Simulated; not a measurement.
Relaxation of a periodic cell of 17 atoms, Si$_{16}$P (host Si, host structure diamond, interstitial P), to a largest force component of 0.03 eV/Å in at most 60 steps.

Computed with DFT PBE, scalar-relativistic, plane waves, PAW. Settings: PAW set soft_1, cutoff 420 eV, k mesh 2x2x2, gaussian smearing 0.02 eV, spin collinear.

```xyz
17
Lattice="0.0000 5.4300 5.4300 5.4300 0.0000 5.4300 5.4300 5.4300 0.0000" Properties=species:S:1:pos:R:3:forces:R:3
Si 0.000 0.000 0.000 -0.01 -0.01 -0.01
Si 1.357 1.357 1.357 -0.42 -0.45 -0.43
Si 2.715 2.715 0.000 0.04 0.01 -0.69
Si 4.072 4.072 1.357 0.36 0.33 -0.31
Si 2.715 0.000 2.715 0.06 -0.57 0.05
Si 4.072 1.357 4.072 0.27 -0.25 0.26
Si 5.430 2.715 2.715 0.48 -0.03 0.03
Si 6.787 4.072 4.072 -0.10 0.12 0.15
Si 0.000 2.715 2.715 -0.72 0.00 0.03
Si 1.357 4.072 4.072 -0.34 0.37 0.39
Si 2.715 5.430 2.715 0.03 0.64 0.01
Si 4.072 6.787 4.072 0.11 -0.11 0.11
Si 2.715 2.715 5.430 0.04 -0.04 0.52
Si 4.072 4.072 6.787 0.15 0.11 -0.10
Si 5.430 5.430 5.430 -0.02 0.01 -0.01
Si 6.787 6.787 6.787 -0.10 -0.15 -0.11
P 8.108 8.150 2.689 0.18 0.03 0.12
```

Question: Where does it end, and by what steps?

Answer: The run converged. The force dipped under the threshold on the way, but the program's further checks kept it going. Limits of this set-up: coarse k mesh, a small cell, in which the defect meets its images. After 5 steps the energy has fallen by 0.113 eV; Si9 moved furthest, 0.05 Å.

```tsv
step	energy less start (eV)	largest force component (eV/Å)	accepted
0	0.0000	0.720	yes
1	-0.1042	0.190	yes
2	-0.1126	0.039	yes
3	-0.1119	0.035	no
4	-0.1128	0.021	yes
5	-0.1130	0.007	yes
```

```xyz
17
Lattice="0.0000 5.4300 5.4300 5.4300 0.0000 5.4300 5.4300 5.4300 0.0000" Properties=species:S:1:pos:R:3
Si -0.005 0.000 -0.003
Si 1.340 1.340 1.340
Si 2.716 2.711 -0.045
Si 4.086 4.087 1.342
Si 2.716 -0.036 2.716
Si 4.082 1.346 4.083
Si 5.464 2.712 2.717
Si 6.780 4.079 4.082
Si -0.046 2.711 2.716
Si 1.341 4.088 4.088
Si 2.717 5.475 2.718
Si 4.083 6.776 4.083
Si 2.717 2.713 5.465
Si 4.082 4.080 6.780
Si 5.432 5.428 5.431
Si 6.780 6.777 6.780
P 8.124 8.163 2.696
```

Run time: 41 s on 2 threads of Arm Neoverse V2, with other jobs on the host, peak memory 0.69 GiB.
